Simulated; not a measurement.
Reactions of `C=C(Cl)S[SiH3]`.

Gas-phase electronic energies from the program, PBE0-D4/def2-TZVP geometries. CCSD(T)/CBS adds triple-zeta CCSD(T) − MP2 to the extrapolated MP2 energy (def2 sets, frozen cores). This one scheme is used for every species, atoms too. Functionals use def2-TZVPP. No spin–orbit coupling; open shells (•) take unrestricted orbitals. Spin–orbit coupling would lower the free atoms: a little for C, Cl, S, Si. One conformer a species, not always the lowest.

```
                                                                          reaction  MP2/CBS(def2) (kJ/mol)  r2SCAN-D4 (kJ/mol)  CCSD/CBS(def2) (kJ/mol)  HF/CBS(def2) (kJ/mol)  CCSD(T)/CBS(def2) (kJ/mol)
                                   `C=C(Cl)S[SiH3]` + NH₃ → `C=C(N)Cl` + `[SiH3]S`                       6                 -10                       -5                    -26                           0
                       `C=C(Cl)S[SiH3]` + `N=C(N)O` → `N=C(N)O[SiH3]` + `C=C(S)Cl`                     -22                 -22                      -28                    -43                         -25
                                    `C=C(Cl)S[SiH3]` + NH₃ → `C=C(N)S[SiH3]` + HCl                     -18                 -27                      -23                    -32                         -21
                                   `C=C(Cl)S[SiH3]` → 2 C• + Cl• + 5 H• + S• + Si•                    3513                3473                     3387                   2493                        3452
                                          `C=C(Cl)S[SiH3]` → `C=C(S)Cl` + `[SiH2]`                     316                 312                      285                    267                         291
              `C=C(Cl)S[SiH3]` + `O=C1C[SiH2]1` → `O=C1C[SiH]1[SiH3]` + `C=C(S)Cl`                      51                  36                       42                     47                          42
                                   `C=C(Cl)S[SiH3]` + H₂O → `C=C(O)Cl` + `[SiH3]S`                      34                   8                       19                     -9                          24
`C=C(Cl)S[SiH3]` + `[NH2][Al]([OH])[SH]` → `[NH2][Al]([SH])[O][SiH3]` + `C=C(S)Cl`                     -52                 -55                      -61                    -87                         -57
                       `C=C(Cl)S[SiH3]` + `[SiH3]P` → `[SiH3]P[SiH3]` + `C=C(S)Cl`                      29                  25                       27                     31                          27
                                    `C=C(Cl)S[SiH3]` + H–F → `C=C(F)S[SiH3]` + HCl                      33                   3                       15                    -11                          19
```

Largest T1 diagnostic: 0.017, for `O=C1C[SiH]1[SiH3]`.

Wall times of runs on species here (2 to 12 atoms): PBE0-D4/def2-TZVPP single point (20 runs), 0.15 to 5.5 s each; r2SCAN-D4/def2-TZVPP single point (20 runs), 0.45 to 10 s each; PBE0-D4/def2-TZVP relaxation (20 runs), 0.65 to 78 s each; CCSD(T)/def2-TZVPP single point (20 runs), 0.25 s to 2.2 min each; PBE0-D4/def2-TZVP vibrational analysis (18 runs), 0.8 s to 3 min each. They ran on 2 to 4 threads of various AMD EPYC, Arm Neoverse and Intel Xeon processors (where recorded). Some hosts were shared, and the program was a development build.
